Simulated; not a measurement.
One change: `N[SiH2][CH2][GeH2][NH2]` becomes `N[SiH2][CH2][GeH3]`.

PBE0-D4/def2-TZVP geometries, multiplicity 1. Each molecule was computed in one conformer, which needn't be the lowest.

Scalar relativity is left out up to krypton.

```tsv
property	`N[SiH2][CH2][GeH2][NH2]`
HOMO–LUMO gap (ωB97M-V/def2-TZVPP) / eV	11.36
LUMO energy (PBE0/def2-TZVPP) / eV	0.47
HOMO–LUMO gap (PBE0/def2-TZVPP) / eV	7.53
HOMO–LUMO gap (PBE/def2-TZVPP) / eV	5.28
HOMO–LUMO gap (B3LYP/def2-TZVPP) / eV	7.00
LUMO energy (B3LYP/def2-TZVPP) / eV	0.18
```

**Question.** What does the change do to each property? (Estimate.)

**Answer.** The calculation gave: 
```
                               property  `N[SiH2][CH2][GeH3]`  shift
HOMO–LUMO gap (ωB97M-V/def2-TZVPP) / eV                 11.54   0.18
     LUMO energy (PBE0/def2-TZVPP) / eV                  0.39  -0.08
   HOMO–LUMO gap (PBE0/def2-TZVPP) / eV                  7.69   0.16
    HOMO–LUMO gap (PBE/def2-TZVPP) / eV                  5.49   0.21
  HOMO–LUMO gap (B3LYP/def2-TZVPP) / eV                  7.18   0.18
    LUMO energy (B3LYP/def2-TZVPP) / eV                  0.11  -0.07
```

With PBE0 the HOMO falls by 0.24 eV and the LUMO falls by 0.08 eV, so the gap widens by about 0.16 eV. PBE moves the HOMO by -0.27 eV and ωB97M-V by -0.22 eV.

B3LYP here is the variant with VWN-RPA as its local correlation; programs differ in this.

Positive LUMOs are unbound, so they and the gaps depend on the basis.

Wall times of runs on species here (13 to 15 atoms): PBE0-D4/def2-TZVPP single point (2 runs), 3.4 to 5.5 s each on 2 to 4 threads, plus one NVIDIA H100 GPU for one of the runs; PBE0-D4/def2-TZVP relaxation (2 runs), 22 to 55 s each on 2 to 4 threads, plus one NVIDIA H100 GPU for one of the runs. They ran on AMD EPYC 7R13 or Arm Neoverse V2. The hosts and some GPUs were shared, and the program was a development build.
